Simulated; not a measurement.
Values are calculated unless marked as measured or tabulated.
Neutral meitnerium, 109 electrons, occupied as [Rn] 5f14 6d7 7s1.75 6f0.25 (fractional occupations, a model configuration).

Code: a radial shooting solver on a logarithmic mesh with Libxc functionals. Model: Dirac Kohn-Sham, LDA (Slater exchange, Perdew-Wang correlation), spin-unpolarised, spherical densities, point nucleus; open shells fill j = l - 1/2 first.

Energy parts (Ry):
total: -88092.2583
kinetic: 124352.7432
electron-nucleus: -242823.7069
Hartree: 31669.4994
exchange-correlation: -1290.7941

Orbitals (lengths in bohr, moments of r in powers of bohr; r(90%) holds 90 % of the orbital's charge):
| orbital | occ. | eigenvalue (Ry) | <1/r> | <r^4> | r(90%) |
|---|---|---|---|---|---|
| 1s1/2 | 2 | -13142.04 | 178.0 | 7.287e-08 | 0.0195 |
| 2s1/2 | 2 | -2635.078 | 47.10 | 8.931e-06 | 0.0681 |
| 2p1/2 | 2 | -2550.757 | 46.74 | 4.795e-06 | 0.0579 |
| 2p3/2 | 4 | -1865.224 | 27.82 | 0.00001330 | 0.0751 |
| 3s1/2 | 2 | -699.7029 | 16.52 | 0.0003217 | 0.166 |
| 3p1/2 | 2 | -662.2112 | 16.34 | 0.0002641 | 0.159 |
| 3p3/2 | 4 | -497.4211 | 11.29 | 0.0005510 | 0.190 |
| 3d3/2 | 4 | -443.7826 | 11.20 | 0.0003334 | 0.169 |
| 3d5/2 | 6 | -414.7892 | 10.41 | 0.0004029 | 0.177 |
| 4s1/2 | 2 | -196.2663 | 7.017 | 0.006101 | 0.344 |
| 4p1/2 | 2 | -178.7657 | 6.875 | 0.005971 | 0.343 |
| 4p3/2 | 4 | -132.3289 | 5.153 | 0.01129 | 0.402 |
| 4d3/2 | 4 | -106.4929 | 4.987 | 0.01081 | 0.399 |
| 4d5/2 | 6 | -98.81816 | 4.707 | 0.01263 | 0.415 |
| 4f5/2 | 6 | -64.81848 | 4.491 | 0.01061 | 0.399 |
| 4f7/2 | 8 | -62.58669 | 4.386 | 0.01141 | 0.406 |
| 5s1/2 | 2 | -49.26371 | 3.226 | 0.09067 | 0.673 |
| 5p1/2 | 2 | -41.70609 | 3.101 | 0.1011 | 0.692 |
| 5p3/2 | 4 | -28.66182 | 2.431 | 0.1924 | 0.813 |
| 5d3/2 | 4 | -18.06618 | 2.223 | 0.2643 | 0.882 |
| 5d5/2 | 6 | -16.20401 | 2.106 | 0.3135 | 0.921 |
| 5f5/2 | 6 | -3.91668 | 1.700 | 0.8386 | 1.17 |
| 5f7/2 | 8 | -3.55520 | 1.654 | 0.9384 | 1.20 |
| 6s1/2 | 2 | -8.36645 | 1.397 | 1.750 | 1.41 |
| 6p1/2 | 2 | -5.81221 | 1.273 | 2.484 | 1.54 |
| 6p3/2 | 4 | -3.33349 | 0.9837 | 5.882 | 1.91 |
| 6d3/2 | 4 | -0.66452 | 0.6915 | 31.98 | 2.90 |
| 6d5/2 | 3 | -0.50133 | 0.6315 | 48.30 | 3.21 |
| 6f5/2 | 0.25 | -0.01344 | 0.02667 | 3270000 | 51.2 |
| 6f7/2 | 0 | -0.01344 | 0.02667 | 3270000 | 51.2 |
| 7s1/2 | 1.75 | -0.73347 | 0.4813 | 98.98 | 3.89 |
| 7p1/2 | 0 | -0.29929 | 0.3675 | 317.0 | 5.20 |
| 7p3/2 | 0 | -0.14493 | 0.2687 | 1100 | 7.06 |
| 7d3/2 | 0 | -0.01854 | 0.02996 | 2326000 | 47.4 |
| 7d5/2 | 0 | -0.01854 | 0.02994 | 2327000 | 47.4 |
| 7f5/2 | 0 | -0.00191 | 0.02173 | 1.501e+07 | 75.8 |
| 7f7/2 | 0 | -0.00191 | 0.02173 | 1.501e+07 | 75.8 |

The highest occupied level is 6f5/2 at -0.183 eV. The configuration is held as typed, so some empty levels lie below it. Summed over all electrons, <r^2> = 490.3 bohr^2, which gives a Langevin (diamagnetic) susceptibility term of -388 x 10^-6 cm^3/mol. The density falls to 0.001 e/bohr^3 at r = 4.45 bohr.

Run on one thread of a shared host, so times are rough (Arm Neoverse N1): 0.48 s of CPU time, 0.48 s wall, 20 iterations on 2728 mesh points.
